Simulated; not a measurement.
Reaction (isomerisation): `C#C[SiH2]C[SiH3]` → `C#CC([SiH3])[SiH3]`

Program: an electronic-structure code. Geometries: PBE0-D4/def2-TZVP. ΔE: electronic, gas phase. CBS: MP2 limit from def2 TZ/QZ plus the TZ coupled-cluster correction, frozen cores. Functionals use def2-TZVPP. B3LYP here is the variant with VWN-RPA as its local correlation; programs differ in this. One conformer a species, not always the lowest.

```csv
level,ΔE (kJ/mol),difference from CCSD(T)/CBS
r2SCAN-D4,59.6,-2.7
B3LYP-D4,56.0,-6.3
ωB97X-V,57.4,-4.9
B2PLYP,61.5,-0.8
PBE0,56.4,-5.9
B3LYP,61.0,-1.3
MP2/def2-TZVPP,59.1,-3.2
CCSD(T)/def2-TZVPP,61.1,-1.2
MP2/def2-QZVPP,59.8,-2.5
MP2/CBS(def2),60.3,-2.0
CCSD(T)/CBS,62.3,0
```

Largest T1 diagnostic among the species: 0.012.

In def2-TZVPP, CCSD(T) changes the Hartree–Fock value by −4.0 kJ/mol (the triples alone add −0.7 kJ/mol) and MP2 changes it by −6.0 kJ/mol. The D4 term adds −5.0 kJ/mol with B3LYP and −2.7 kJ/mol with PBE0; it sums over pairs of atoms, weighted by their polarisabilities, and B3LYP, whose exchange is more repulsive, gets the larger term.

CCSD(T)/CBS has its own doubt, a few kJ/mol and more with outer-core shells, so smaller differences from it don't rank the levels.

Wall times of runs on species here (13 atoms): PBE0-D4/def2-TZVPP single point (2 runs), 3.7 to 4.1 s each; B3LYP-D4/def2-TZVPP single point (2 runs), 6.5 to 7 s each; PBE0-D4/def2-TZVP relaxation (2 runs), 21 to 24 s each; CCSD(T)/def2-TZVPP single point (2 runs), 3.4 to 3.5 min each. They ran on 4 threads of Arm Neoverse V1. The hosts were shared with other jobs. The program was a development build.
